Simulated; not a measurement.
A geometry optimisation was started from the structure below. [GaH2Cl2]−, start shape: square planar, trans Cl/H, Cl/H.

```xyz
5

Ga    -0.1388    -0.1388     0.0000
Cl     2.0504    -0.1388     0.0000
Cl    -0.1388     2.0504     0.0000
H     -1.6341    -0.1388     0.0000
H     -0.1388    -1.6341     0.0000
```
Charge -1, spin multiplicity 1.

Level of theory: PBE0/def2-TZVPD, restricted.

After 8 energy evaluations the energy has fallen by 15.0 kcal/mol and the intended bonds are there, in a shape that is four-coordinate with largest angles of 173° and 173°, trans Cl/H, Cl/H. The end point (C2v): first-order saddle, 589i cm⁻¹. The lowest imaginary mode moves mainly H4, H5. The symmetry of the start probably held the run here.
Followed downhill from there, the structure relaxes by a further 44.1 kcal/mol and now the bonds are those of the previous point, in a shape that is tetrahedral (now against before: Cl–Ga 2.27 against 2.36 Å; sorted bond angles differing by up to 65°). The end point (C2v): minimum.

Final distances Ga1–Cl2 2.270 Å, Ga1–Cl3 2.270 Å, Ga1–H4 1.588 Å, Ga1–H5 1.588 Å; angles at Ga1 106, 107, 107, 107, 107, 120°.

Bonds are judged by distance (1.2 times the sum of covalent radii, 1.32 for bridging hydrogen, 1.5 where pieces are held stiffly; atoms across a flat four-ring of two O, N, S or halogen bridges, and doubly bridged s-block atoms, are not joined).
